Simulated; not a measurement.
A set of 12 reactions (redistribution), with CCSD(T)/CBS values in kJ/mol:

```
                                                                                   reaction      ΔE
                                              `COB(N)O` + `OCB(O)O` → `NB(O)CO` + `COB(O)O`     8.9
                         `C[N](C)[GaH][Br]` + `NB(Br)Br` → `C[N](C)[Ga]([Br])[Br]` + `NBBr`   -58.0
  `[CH3][AlH][Se]C` + `[SiH3][SiH2][O][SnH3]` → `C[Se][SnH3]` + `[CH3][AlH][O][SiH2][SiH3]`   -81.8
`C=[CH][AlH][OH]` + `N=[CH][AlH][CH2][SiH3]` → `C=[CH][AlH][CH2][SiH3]` + `N=[CH][AlH][OH]`    -1.8
                `BC[SiH](C)Cl` + `[NH2][AlH][SiH2]S` → `BC[SiH](N)Cl` + `[CH3][AlH][SiH2]S`    44.7
                                        `OB(O)O` + `C[Te][AsH]O` → `C[Te]B(O)O` + `O[AsH]O`   142.4
       `O[SiH2]BO[SiH3]` + `[AlH2][CH2][GeH3]` → `[AlH2][BH]O[SiH3]` + `O[SiH2][CH2][GeH3]`    10.4
`C[O][Sc]([NH2])[OH]` + `[OH][Ga]([SH])[SH]` → `C[O][Sc]([OH])[OH]` + `[NH2][Ga]([SH])[SH]`   -52.2
                          `B[SiH](F)S` + `C[O][AlH][NH2]` → `B[O][AlH][NH2]` + `C[SiH](F)S`  -276.7
              `[Cl][GeH]1[CH2][O]1` + `FC[SiH2]CI` → `F[CH2][GeH]1[CH2][O]1` + `Cl[SiH2]CI`   -20.0
                       `CBS` + `[OH][In]([SH])[O][SiH3]` → `CB(S)O[SiH3]` + `[OH][InH][SH]`   -71.4
                                        `B[SiH](F)I` + `NC[TeH]` → `B[SiH](N)F` + `[TeH]CI`    -0.6
```

Isolated molecules relaxed with PBE0-D4/def2-TZVP; ΔE leaves out vibrations. CCSD(T)/CBS is the MP2 limit (def2-TZVPP, def2-QZVPP) plus CCSD(T) − MP2 in def2-TZVPP, frozen cores. This one scheme is used for every species. Functionals use def2-TZVPP. B3LYP here is the variant with VWN-RPA as its local correlation; programs differ in this. Elements past krypton have def2 core potentials. For As, Br, Ga, Ge, I, In, Sc, Se, Sn, Te outer-core shells are correlated without core-valence functions, which leaves a few kJ/mol of doubt a bond. Scalar relativity is left out up to krypton. Each species was taken in one conformer, which may not be the lowest. Close contacts that the SMILES don't draw, and that count in the energies: S···B 2.08 Å in `B[SiH](F)S`; I···B 2.62 Å in `B[SiH](F)I`.

Q: Give the mean, mean absolute and largest difference (level minus CCSD(T)/CBS, kJ/mol) for: PBE-D4, r2SCAN-D4, PBE0-D4, B3LYP-D4, PBE, r2SCAN, PBE0, B3LYP, SCS-MP2/def2-TZVPP, CCSD/def2-TZVPP, CCSD(T)/def2-TZVPP, HF/def2-QZVPP, SCS-MP2/def2-QZVPP, HF/CBS(def2). (Estimate.)

A: the program gave:
```json
{"level": "PBE-D4", "mean": "7.2", "mean absolute": "9.0", "largest": "41.8"}
{"level": "r2SCAN-D4", "mean": "3.7", "mean absolute": "5.8", "largest": "18.6"}
{"level": "PBE0-D4", "mean": "3.9", "mean absolute": "6.9", "largest": "25.1"}
{"level": "B3LYP-D4", "mean": "0.4", "mean absolute": "4.0", "largest": "-13.1"}
{"level": "PBE", "mean": "7.5", "mean absolute": "9.2", "largest": "41.1"}
{"level": "r2SCAN", "mean": "3.8", "mean absolute": "5.8", "largest": "18.5"}
{"level": "PBE0", "mean": "4.3", "mean absolute": "6.8", "largest": "24.7"}
{"level": "B3LYP", "mean": "1.0", "mean absolute": "3.7", "largest": "-9.7"}
{"level": "SCS-MP2/def2-TZVPP", "mean": "-1.4", "mean absolute": "2.7", "largest": "-8.1"}
{"level": "CCSD/def2-TZVPP", "mean": "-1.6", "mean absolute": "2.6", "largest": "-6.6"}
{"level": "CCSD(T)/def2-TZVPP", "mean": "0.1", "mean absolute": "2.1", "largest": "-4.7"}
{"level": "HF/def2-QZVPP", "mean": "-8.3", "mean absolute": "12.1", "largest": "-53.5"}
{"level": "SCS-MP2/def2-QZVPP", "mean": "-1.7", "mean absolute": "2.5", "largest": "-9.1"}
{"level": "HF/CBS(def2)", "mean": "-8.3", "mean absolute": "12.1", "largest": "-53.7"}
```

The largest T1 diagnostic in the set is 0.016, for `C[O][Sc]([OH])[OH]` (customary mark 0.02).

CCSD(T)/CBS is a level of theory with its own doubt, and the functionals carry their triple-zeta basis error, so these figures describe this set and don't rank the functionals.

Wall-clock times of runs on species here (6 to 14 atoms): PBE-D4/def2-TZVPP single point (48 runs), 0.95 to 12 s each on 2 to 4 threads, plus one NVIDIA H100 GPU for 3 of the runs; B3LYP-D4/def2-TZVPP single point (48 runs), 1.6 to 16 s each on 2 to 4 threads, plus one NVIDIA H100 GPU for 3 of the runs; r2SCAN-D4/def2-TZVPP single point (48 runs), 1.8 to 15 s each on 2 to 4 threads, plus one NVIDIA H100 GPU for 3 of the runs; MP2/def2-QZVPP single point (45 runs), 3.6 to 55 s each on 2 to 4 threads, plus one NVIDIA H100 GPU for 4 of the runs; PBE0-D4/def2-TZVP relaxation (48 runs), 8.5 s to 2.1 min each on 2 to 4 threads, plus one NVIDIA H100 GPU for 4 of the runs; PBE0-D4/def2-TZVP vibrational analysis (33 runs), 37 s to 6.6 min each on 2 to 4 threads, plus one NVIDIA H100 GPU for 2 of the runs. They ran on various AMD EPYC, Arm Neoverse and Intel Xeon processors (where recorded). Some hosts and some GPUs were shared, so the times are rough. The program was a development build.
